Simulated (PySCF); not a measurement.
Molecule: `C(Cl)(Cl)[SiH2][GeH3]`, CH6Cl2GeSi.

Cartesian coordinates in Å; atom numbers follow the order of the lines, from 1:
```xyz
11

Cl   -1.468    0.340   -1.874
C    -1.654    0.176   -0.119
Cl   -1.498    1.770    0.641
Si   -0.199   -0.910    0.513
Ge    1.684    0.292   -0.151
H    -2.664   -0.177    0.070
H    -0.395   -1.033    1.959
H    -0.375   -2.215   -0.126
H     1.819    0.485   -1.626
H     2.959   -0.386    0.251
H     1.796    1.661    0.437
```

Frames of a GFN2-xTB Langevin trajectory at 200 K; GIAO PBE0/pcSseg-1 shieldings in PySCF 2.14.0 with density-fitted response routines, gas phase, non-relativistic; equivalent atoms averaged within each frame.

Scale: 35Cl (949.78 ppm) against HCl; 13C (186.93 ppm), 29Si (349.16 ppm), 1H (31.72 ppm) vs TMS; 73Ge (1330.96 ppm) vs GeMe4 (reference shieldings calculated alike). The references are static minima.

**Question.** How do the shifts (ppm) fluctuate along the trajectory?

**Answer.** 
| time (fs) | Cl1/Cl3 | C2 | Si4 | Ge5 | H6 | H7/H8 | H9/H10/H11 |
| --- | --- | --- | --- | --- | --- | --- | --- |
| optimised geometry | 240 | 70.1 | -41.8 | -383 | 5.82 | 4.45 | 3.35 |
| 250 | 282 | 82.0 | -35.9 | -386 | 6.95 | 4.86 | 2.89 |
| 425 | 255 | 70.7 | -34.1 | -408 | 4.99 | 5.11 | 3.10 |
| 625 | 244 | 61.1 | -27.3 | -363 | 5.50 | 4.90 | 3.82 |
| 800 | 237 | 74.3 | -36.2 | -385 | 6.62 | 4.84 | 2.85 |
| 1000 | 271 | 68.7 | -28.8 | -393 | 5.38 | 4.69 | 3.21 |
| mean of frames | 258 | 71.4 | -32.4 | -387 | 5.89 | 4.88 | 3.17 |
| standard deviation | 19 | 7.6 | 4.2 | 16 | 0.85 | 0.15 | 0.39 |

5 frames give an uncertainty of the mean of about the standard deviation over 2.2 at best, since frames this close in time may not be independent; classical motion lacks zero-point vibration, and the reference would need the same averaging.

Run times: 6 timed runs behind this (PBE0/pcSseg-1 NMR shielding; inputs of 11 atoms) took 15 to 51 s of wall time each (median 16 s), on one thread of Arm Neoverse V1 (where recorded). Some hosts were shared, so the times are rough.
